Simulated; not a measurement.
Charge is removed step by step from the 6d5/2 level of neutral copernicium, starting from [Rn] 5f14 6d(3/2: 4, 5/2: 6) 7s2. Method: Dirac Kohn-Sham, PBE, spin-unpolarised, spherical densities, finite nucleus; Fermi nuclear charge, rms radius 6.07 fm (estimated from 0.836 A^(1/3) + 0.57 fm); computed with a radial shooting solver on a logarithmic mesh with Libxc functionals.

| removed (e) | E - E(0) (eV) | eigenvalue (eV) | E minus straight line (eV) |
|---|---|---|---|
| 0 | 0.000 | -6.981 | 0.000 |
| 0.1 | 0.746 | -7.936 | -0.449 |
| 0.2 | 1.588 | -8.905 | -0.803 |
| 0.3 | 2.527 | -9.889 | -1.058 |
| 0.4 | 3.566 | -10.887 | -1.214 |
| 0.5 | 4.705 | -11.897 | -1.270 |
| 0.6 | 5.946 | -12.921 | -1.225 |
| 0.7 | 7.290 | -13.957 | -1.076 |
| 0.8 | 8.738 | -15.004 | -0.823 |
| 0.9 | 10.291 | -16.064 | -0.465 |
| 1 | 11.951 | -17.134 | 0.000 |

Removing the whole electron costs 11.951 eV by Delta-SCF, against 6.981 eV from minus the eigenvalue at the starting occupation. Slater's transition state (half an electron removed) gives 11.897 eV. Integrating minus the eigenvalue over the occupation (Janak's theorem) gives 11.951 eV. The mean slope of the eigenvalue, de/dn, is 10.2 eV per electron.

Time and hardware: 11 timed runs behind this needed 0.29 to 0.31 s of wall time each (median 0.3 s), on one thread (processor not recorded).
